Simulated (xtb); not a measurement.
xtb input (GFN1-xTB):

```bash
xtb mol.xyz --gfn 1 --sp --chrg 1 --uhf 1
```
mol.xyz:
```
3

B     -0.00000000    -0.00000000    -0.57607965
O     -0.00000000    -0.00000000    -1.85962095
Cl     0.00000000     0.00000000     1.04455093
```

Output:

```
           -------------------------------------------------
          |                Calculation Setup                |
           -------------------------------------------------

           -------------------------------------------------
          |                 G F N 1 - x T B                 |
           -------------------------------------------------

        Reference                      10.1021/acs.jctc.7b00118
      * Hamiltonian:
        H0-scaling (s, p, d)           1.850000    2.250000    2.000000
        zeta-weighting                 0.000000
      * Dispersion:
        s8                             2.400000
        a1                             0.630000
        a2                             5.000000
        s9                             0.000000
      * Repulsion:
        kExp                           1.500000
        rExp                           1.000000
      * Coulomb:
        alpha                          2.000000
        third order                    atomic
        anisotropic                    false
      * Halogen bond correction:
        rad-scale                      1.300000
        damping                        0.440000

          ...................................................
          :                      SETUP                      :
          :.................................................:
          :  # basis functions                  18          :
          :  # atomic orbitals                  17          :
          :  # shells                            7          :
          :  # electrons                        15          :
          :  # halogen bonds                     1          :
          :  max. iterations                   250          :
          :  Hamiltonian                  GFN1-xTB          :
          :  restarted?                      false          :
          :  GBSA solvation                  false          :
          :  PC potential                    false          :
          :  electronic temp.          300.0000000     K    :
          :  accuracy                    1.0000000          :
          :  -> integral cutoff          0.2500000E+02      :
          :  -> integral neglect         0.1000000E-07      :
          :  -> SCF convergence          0.1000000E-05 Eh   :
          :  -> wf. convergence          0.2000000E-04 e    :
          :  Broyden damping             0.4000000          :
          :  net charge                          1          :
          :  unpaired electrons                  1          :
          ...................................................

 iter      E             dE          RMSdq      gap      omega  full diag
   1     -9.5474918 -0.954749E+01  0.113E+01    6.17       0.0  T
   2     -9.6739813 -0.126489E+00  0.710E+00    6.45       1.0  T
   3     -9.7980307 -0.124049E+00  0.497E+00    7.10       1.0  T
   4     -9.7251065  0.729242E-01  0.550E+00    6.75       1.0  T
   5     -9.8483610 -0.123255E+00  0.156E+00    7.20       1.0  T
   6     -9.8583540 -0.999298E-02  0.588E-01    7.29       1.0  T
   7     -9.8598186 -0.146454E-02  0.125E-01    7.30       1.0  T
   8     -9.8596013  0.217216E-03  0.237E-01    7.31       1.0  T
   9     -9.8597806 -0.179309E-03  0.126E-01    7.32       1.0  T
  10     -9.8598527 -0.720637E-04  0.394E-03    7.32      14.6  T
  11     -9.8598527  0.511885E-07  0.491E-03    7.32      11.8  T
  12     -9.8598528 -0.103094E-06  0.294E-04    7.32     196.1  T
  13     -9.8598528 -0.378769E-09  0.325E-06    7.32   17739.8  T
  14     -9.8598528 -0.390799E-13  0.177E-06    7.32   32585.9  T

   *** convergence criteria satisfied after 14 iterations ***

         #    Occupation            Energy/Eh            Energy/eV
      -------------------------------------------------------------
         1        2.0000           -1.3068529             -35.5613
         2        2.0000           -1.0414852             -28.3403
         3        2.0000           -0.8949385             -24.3525
         4        2.0000           -0.8396148             -22.8471
         5        2.0000           -0.8396148             -22.8471
         6        2.0000           -0.8277917             -22.5254
         7        1.5000           -0.7905898             -21.5130
         8        1.5000           -0.7905898             -21.5130 (HOMO)
         9                         -0.5217179             -14.1967 (LUMO)
        10                         -0.5217179             -14.1967
        11                         -0.4972304             -13.5303
        12                         -0.4395335             -11.9603
        13                         -0.4395335             -11.9603
       ...                                ...                  ...
        17                          0.7979229              21.7126
      -------------------------------------------------------------
                  HL-Gap            0.2688719 Eh            7.3164 eV
             Fermi-level           -0.7233719 Eh          -19.6840 eV

 SCC (total)                   0 d,  0 h,  0 min,  0.002 sec
 SCC setup                      ...        0 min,  0.000 sec (  5.025%)
 Dispersion                     ...        0 min,  0.000 sec (  1.534%)
 classical contributions        ...        0 min,  0.000 sec (  0.878%)
 integral evaluation            ...        0 min,  0.001 sec ( 21.597%)
 iterations                     ...        0 min,  0.001 sec ( 44.357%)
 molecular gradient             ...        0 min,  0.001 sec ( 23.449%)
 printout                       ...        0 min,  0.000 sec (  2.854%)

         :::::::::::::::::::::::::::::::::::::::::::::::::::::
         ::                     SUMMARY                     ::
         :::::::::::::::::::::::::::::::::::::::::::::::::::::
         :: total energy              -9.792725342401 Eh    ::
         :: gradient norm              0.189644138561 Eh/a0 ::
         :: HOMO-LUMO gap              7.316376154262 eV    ::
         ::.................................................::
         :: SCC energy                -9.859852764979 Eh    ::
         :: -> electrostatic           0.184248385952 Eh    ::
         :: repulsion energy           0.067722739629 Eh    ::
         :: dispersion energy         -0.000595317052 Eh    ::
         :: halogen bond corr.         0.000000000000 Eh    ::
         :: add. restraining           0.000000000000 Eh    ::
         :: total charge               1.000000000000 e     ::
         :::::::::::::::::::::::::::::::::::::::::::::::::::::

           -------------------------------------------------
          |                Property Printout                |
           -------------------------------------------------

    * Orbital Energies and Occupations

         #    Occupation            Energy/Eh            Energy/eV
      -------------------------------------------------------------
         1        2.0000           -1.3068529             -35.5613
         2        2.0000           -1.0414852             -28.3403
         3        2.0000           -0.8949385             -24.3525
         4        2.0000           -0.8396148             -22.8471
         5        2.0000           -0.8396148             -22.8471
         6        2.0000           -0.8277917             -22.5254
         7        1.5000           -0.7905898             -21.5130
         8        1.5000           -0.7905898             -21.5130 (HOMO)
         9                         -0.5217179             -14.1967 (LUMO)
        10                         -0.5217179             -14.1967
        11                         -0.4972304             -13.5303
        12                         -0.4395335             -11.9603
        13                         -0.4395335             -11.9603
Note: The following floating-point exceptions are signalling: IEEE_UNDERFLOW_FLAG IEEE_DENORMAL
normal termination of xtb
        14                         -0.3497509              -9.5172
        15                         -0.3497509              -9.5172
        16                         -0.1237353              -3.3670
        17                          0.7979229              21.7126
      -------------------------------------------------------------
                  HL-Gap            0.2688719 Eh            7.3164 eV
             Fermi-level           -0.7233719 Eh          -19.6840 eV

  Mulliken/CM5 charges         n(s)   n(p)   n(d)
     1B     0.65656  0.51866   0.830  1.513  0.000
     2O    -0.26748 -0.23197   1.751  4.516  0.000
     3Cl    0.61091  0.71331   1.931  4.468 -0.010

Wiberg/Mayer (AO) data.
largest (>0.10) Wiberg bond orders for each atom

 ---------------------------------------------------------------------------
     #   Z sym  total        # sym  WBO       # sym  WBO       # sym  WBO
 ---------------------------------------------------------------------------
     1   5 B    3.227 --     2 O    1.925     3 Cl   1.302
     2   8 O    2.070 --     1 B    1.925     3 Cl   0.145
     3  17 Cl   1.447 --     1 B    1.302     2 O    0.145
 ---------------------------------------------------------------------------

Topologies differ in total number of bonds
Writing topology from bond orders to xtbtopo.mol

 dipole moment from electron density (au)
     X       Y       Z
  -0.0000  -0.0000   1.7526  total (Debye):    4.455

           -------------------------------------------------
          | TOTAL ENERGY               -9.792725342401 Eh   |
          | GRADIENT NORM               0.189644138561 Eh/α |
          | HOMO-LUMO GAP               7.316376154262 eV   |
           -------------------------------------------------

------------------------------------------------------------------------
------------------------------------------------------------------------
 total:
 SCF:
```
